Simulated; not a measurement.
Reactions of FH5SSi2 (`F[SiH2]S[SiH3]`).

Computed with an electronic-structure code on PBE0-D4/def2-TZVP structures; ΔE is electronic, products minus reactants. CBS: MP2 limit from def2 TZ/QZ plus the TZ coupled-cluster correction, frozen cores. This one scheme is used for every species. DFT in def2-TZVPP. For Ge outer-core shells are correlated without core-valence functions, which leaves a few kJ/mol of doubt a bond. Scalar relativity is left out up to krypton. Each species was taken in one conformer, which may not be the lowest.

```json
{"reaction": "`F[SiH2]S[SiH3]` + `CO[SiH](O)F` → `CO[SiH](F)O[SiH2]F` + `[SiH3]S`", "CCSD(T)/CBS(def2) (eV)": "-0.59"}
{"reaction": "`F[SiH2]S[SiH3]` + `OCF` → `FCO[SiH2]F` + `[SiH3]S`", "CCSD(T)/CBS(def2) (eV)": "-0.33"}
{"reaction": "`F[SiH2]S[SiH3]` + `[OH][GeH3]` → `F[SiH2][O][GeH3]` + `[SiH3]S`", "CCSD(T)/CBS(def2) (eV)": "-0.62"}
{"reaction": "`F[SiH2]S[SiH3]` + `CN[SiH2]F` → `CN([SiH2]F)[SiH2]F` + `[SiH3]S`", "CCSD(T)/CBS(def2) (eV)": "-0.02"}
{"reaction": "`F[SiH2]S[SiH3]` + `C1CO1` → `F[SiH2]C1CO1` + `[SiH3]S`", "CCSD(T)/CBS(def2) (eV)": "?"}
```

Fill in the missing values. (Estimate.)

The calculation gave: `F[SiH2]S[SiH3]` + `C1CO1` → `F[SiH2]C1CO1` + `[SiH3]S`: +0.79 eV.

Largest T1 diagnostic: 0.012, for `F[SiH2][O][GeH3]`.

Wall times of runs on species here: PBE0-D4/def2-TZVP vibrational analysis (9 runs), 11 s to 8.5 min each. They ran on 2 to 4 threads of various AMD EPYC, Arm Neoverse and Intel Xeon processors (where recorded). Some shared hosts; development build.
